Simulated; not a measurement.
Program: an electronic-structure code. Geometries: PBE0-D4/def2-TZVP. ΔE: electronic, gas phase. CBS: MP2 limit from def2 TZ/QZ plus the TZ coupled-cluster correction, frozen cores. Functionals use def2-TZVPP. For Br outer-core shells are correlated without core-valence functions, which leaves a few kJ/mol of doubt a bond. Scalar relativity is left out up to krypton. Each species was taken in one conformer, which may not be the lowest.

Consider the ligand exchange at the Si–C bond: `FC([SiH3])(Cl)Br` + `NN[SiH3]` → `NN([SiH3])[SiH3]` + `FC(Cl)Br`.

```json
{"level": "PBE", "ΔE (eV)": "-0.61"}
{"level": "HF/CBS(def2)", "ΔE (eV)": "-0.86"}
```

Q: What does CCSD(T)/CBS give? (Estimate.)

A: the program gave: -0.70 eV. The listed levels differ from it by 0.09, -0.16 eV.

Largest T1 diagnostic among the species: 0.011.

In def2-TZVPP, CCSD(T) changes the Hartree–Fock value by +0.11 eV (the triples alone add +0.02 eV) and MP2 changes it by +0.10 eV. From PBE to PBE0 (25 % exact exchange), in def2-TZVPP and without D4, ΔE moves by −0.05 eV.

CCSD(T)/CBS has its own doubt, a few kJ/mol and more with outer-core shells, so smaller differences from it don't rank the levels.

Wall times of runs on species here (5 to 12 atoms): PBE0-D4/def2-TZVPP single point (4 runs), 1.6 to 4.2 s each; PBE0-D4/def2-TZVP vibrational analysis (3 runs), 46 to 92 s each. They ran on 2 to 4 threads of Arm Neoverse V1 or Intel Xeon Platinum 8581C (where recorded). Some hosts were shared with other jobs. The program was a development build.
